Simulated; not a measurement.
Reactions of `BC(=O)OC`.

Computed with an electronic-structure code on PBE0-D4/def2-TZVP structures; ΔE is electronic, products minus reactants. CCSD(T)/CBS adds triple-zeta CCSD(T) − MP2 to the extrapolated MP2 energy (def2 sets, frozen cores). This one scheme is used for every species. Functionals use def2-TZVPP. One conformer a species, not always the lowest.

```csv
reaction,ωB97M-V (eV),B2PLYP (eV),r2SCAN-D4 (eV),CCSD(T)/CBS(def2) (eV)
`BC(=O)OC` + `CNCF` → `BN(C)CF` + `COC=O`,-1.48,-1.46,-1.41,-1.49
`BC(=O)OC` + `C=C([SiH3])S` → `BSC(=C)[SiH3]` + `COC=O`,-1.09,-1.07,-1.08,-1.11
`BC(=O)OC` → `CB(O)C=O`,-2.14,-2.07,-2.00,-2.17
`BC(=O)OC` + `OCCO` → `BOCCO` + `COC=O`,-1.45,-1.47,-1.39,-1.44
```

Largest T1 diagnostic: 0.018, for `BC(=O)OC`.

Wall-clock times of runs on species here: PBE0-D4/def2-TZVP vibrational analysis (5 runs), 68 s to 2.9 min each. They ran on 2 threads of various AMD EPYC, Arm Neoverse and Intel Xeon processors (where recorded). Some shared hosts; development build.
